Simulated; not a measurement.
Mulliken charges of `C[Te][Te]C` from ωB97M-V/def2-TZVPP (PBE0-D4/def2-TZVP geometry).

```csv
atom,x (Å),y (Å),z (Å),charge (e)
C1,-0.760,1.922,0.804,-0.507
Te2,-1.158,1.036,-1.111,0.035
Te3,-1.069,-1.542,-0.396,0.035
C4,1.040,-1.874,-0.627,-0.507
H5,-1.501,1.572,1.519,0.164
H6,0.244,1.662,1.127,0.155
H7,-0.844,3.002,0.675,0.152
H8,1.587,-1.272,0.093,0.155
H9,1.330,-1.623,-1.644,0.164
H10,1.215,-2.934,-0.438,0.152
```

Question: By hand: the dipole of these point charges (1 e Å = 4.8032 D).

Answer: Σ q r = (0.092, 0.020, 0.062) e Å, of length 0.113 e Å = 0.54 D.

Question: How does the dipole of the full density compare? (Estimate.)

Answer: The calculation gave: (0.258, 0.057, 0.174) e Å, 1.52 D; the point charges give 0.36 times that, at 0° from its direction.

Point charges leave out the atoms' own dipoles, such as those of lone pairs, and Mulliken's split depends on the basis, so the two needn't agree.

Wall-clock times of runs on this molecule (10 atoms): PBE0-D4/def2-TZVPP single point, 2.9 s; PBE0-D4/def2-TZVP vibrational analysis, 2.4 min. They ran on 4 threads of AMD EPYC 7B13. The hosts were shared, so the times are rough. The program was a development build.
